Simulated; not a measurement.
Input (CCSD(T)/def2-SVPD):

Input:
```yaml
crystal:
  periodic: [false, false, false]
  atoms:
    - {symbol: Zn, position_ang: [-0.44505489, -0.68011869, -0.64651536]}
    - {symbol: Cl, position_ang: [1.37232915, 0.83090073, -0.34670743]}
    - {symbol: Cl, position_ang: [-0.58693816, 0.36930873, 1.48761689]}
basis:
  gaussian:
    orbitals: def2-SVPD
magnetization: {spin_polarized: true, initial_magnetization: 2}
correlation: {method: ccsd_t, electrons: outside_noble_gas}
```

Output:

```
Functional definition: HF
integrals: 0.13 GiB planned
805 factors; integrals over basis functions are off by at most 3.2e-4 eV
mean field: 0.49 GiB planned
mean field evaluation 1: about -73368.5949 eV, gradient 9.3e0 eV
mean field evaluation 2: about -73368.6962 eV, gradient 9.4e0 eV
mean field evaluation 4: about -73369.7080 eV, gradient 2.1e0 eV
mean field evaluation 8: about -73369.7740 eV, gradient 2.7e-1 eV
mean field evaluation 16: about -73368.5948 eV, gradient 9.3e0 eV
mean field evaluation 32: about -73369.5235 eV, gradient 1.9e0 eV
mean field evaluation 64: about -73367.9041 eV, gradient 5.2e-1 eV
mean field evaluation 96: about -73366.6582 eV, gradient 1.3e-1 eV
mean field evaluation 128: about -73367.9118 eV, gradient 1.5e-1 eV
mean field evaluation 160: about -73366.6596 eV, gradient 3.3e-2 eV
mean field -73369.77583512 eV, -2696.2895301203 hartree, gradient 6.1e-6 eV, S^2 2.024293; 8 other end points of the search recorded, 0 dependent functions left out
determinant -73369.77583512 eV, -2696.2895301203 hartree, with singles and doubles -73385.53271300 eV, -2696.8685847020 hartree
determinant -73368.23008890 eV, -2696.2327249947 hartree, with singles and doubles -73384.15285633 eV, -2696.8178759048 hartree
determinant -73367.90977803 eV, -2696.2209537871 hartree, with singles and doubles -73383.80050913 eV, -2696.8049273841 hartree
determinant -73367.04954148 eV, -2696.1893406772 hartree, with singles and doubles -73383.15877845 eV, -2696.7813442163 hartree
determinant -73366.65978728 eV, -2696.1750174745 hartree, with singles and doubles -73382.79512694 eV, -2696.7679802701 hartree
19 core orbitals not correlated
reference -73369.77583512 eV, -2696.2895301203 hartree; 14, 12 occupied and 55, 57 virtual orbitals, 805 factors
second order -15.59829604 eV of doubles, -0.00000000 eV of singles
coupled cluster: 0.40 GiB planned
cycle   1  -15.75713814 eV  change   -2.6e-4 eV  update   9.8e-4
cycle   2  -15.75698523 eV  change    1.5e-4 eV  update   6.4e-4
cycle   3  -15.75683857 eV  change    1.5e-4 eV  update   4.7e-4
cycle   4  -15.75701716 eV  change   -1.8e-4 eV  update   2.2e-4
cycle   5  -15.75730278 eV  change   -2.9e-4 eV  update   1.6e-4
cycle   6  -15.75717055 eV  change    1.3e-4 eV  update   9.9e-5
cycle   7  -15.75714202 eV  change    2.9e-5 eV  update   3.2e-5
cycle   8  -15.75712451 eV  change    1.8e-5 eV  update   9.1e-6
perturbative correction -0.47932871 eV, -0.0176150052 hartree
Total energy: -73386.01228833 eV, -2696.8862087706 hartree
```

This is a single point on triplet ZnCl2 at a bent B3LYP-D3(BJ)/def2-TZVP geometry. The triplet is an excited state: the ground state of ZnCl2 is the linear closed-shell singlet, which was not computed in this run.
